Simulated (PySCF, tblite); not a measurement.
Isomers of C6H13NOSi. Level: GFN2-xTB in tblite, geometry and Hessian alike; calculated harmonic values, unscaled, isolated species. This tight-binding method is rough: wavenumbers can miss measured ones by several per cent, in bad cases by 10 to 20. Modes of hydrogen on silicon can be 10 to 20 % off. One conformer each.

Electronic energies: PBE0/pcSseg-1 single points on the GFN2-xTB geometries (PySCF, gas phase).

```csv
SMILES,"electronic energy, lowest = 0 (kcal/mol)"
[H]/N=C/[C@](C)(C=O)CC[SiH3],50.0
[H]/N=C/[C@H](OC1CC1)[SiH2]C,67.8
C[C@H](O)/C(=N\[SiH3])C1CC1,51.0
CC(C)N[Si@@H]1C=CCO1,0.0
```

Question: How do GFN2-xTB zero-point energies change the relative energies?

Answer: 
| SMILES | ZPE (kcal/mol) | of it from modes above 1550 cm⁻¹ | electronic (kcal/mol) | with ZPE, lowest = 0 (kcal/mol) | lowest mode (cm⁻¹) | rings |
| --- | --- | --- | --- | --- | --- | --- |
| CC(C)N[Si@@H]1C=CCO1 | 113.8 | 57.8 | 0.0 | 0.0 | 35 | 1 |
| [H]/N=C/[C@](C)(C=O)CC[SiH3] | 108.6 | 57.6 | 50.0 | 44.8 | 43 | 0 |
| C[C@H](O)/C(=N\[SiH3])C1CC1 | 109.7 | 56.3 | 51.0 | 46.8 | 42 | 1 |
| [H]/N=C/[C@H](OC1CC1)[SiH2]C | 109.8 | 56.8 | 67.8 | 63.9 | 38 | 1 |

The zero-point energies span 5.2 kcal/mol, from `[H]/N=C/[C@](C)(C=O)CC[SiH3]` to `CC(C)N[Si@@H]1C=CCO1`. The order is unchanged.

Question: And how do the electronic energies of GFN2-xTB itself compare?

Answer: `CC(C)N[Si@@H]1C=CCO1` 0.0; `[H]/N=C/[C@](C)(C=O)CC[SiH3]` 61.9; `C[C@H](O)/C(=N\[SiH3])C1CC1` 33.9; `[H]/N=C/[C@H](OC1CC1)[SiH2]C` 72.1 kcal/mol, lowest = 0. Against the energies above, taken from the same isomer `CC(C)N[Si@@H]1C=CCO1`, the largest difference is 17.1 kcal/mol.

Question: What do entropy and thermal enthalpy add at 298.15 K and 1 bar (rigid rotor, harmonic oscillator, one conformer each)?

Answer: 
| SMILES | point group | symmetry number | S (cal/(mol K)) | H − H(0) (kcal/mol) | ZPE + H − H(0) − TS (kcal/mol) |
| --- | --- | --- | --- | --- | --- |
| CC(C)N[Si@@H]1C=CCO1 | C1 | 1 | 104.5 | 7.61 | 90.2 |
| [H]/N=C/[C@](C)(C=O)CC[SiH3] | C1 | 1 | 110.7 | 8.37 | 84.0 |
| C[C@H](O)/C(=N\[SiH3])C1CC1 | C1 | 1 | 106.9 | 7.98 | 85.8 |
| [H]/N=C/[C@H](OC1CC1)[SiH2]C | C1 | 1 | 110.5 | 8.16 | 85.1 |

Wall time of the runs with 22 atoms in the input: PBE0/pcSseg-1 NMR shielding in PySCF (4 runs), 75 s to 1.9 min each. They ran on one thread of Arm Neoverse N1 or Arm Neoverse V1. The hosts were shared, so the times are rough.
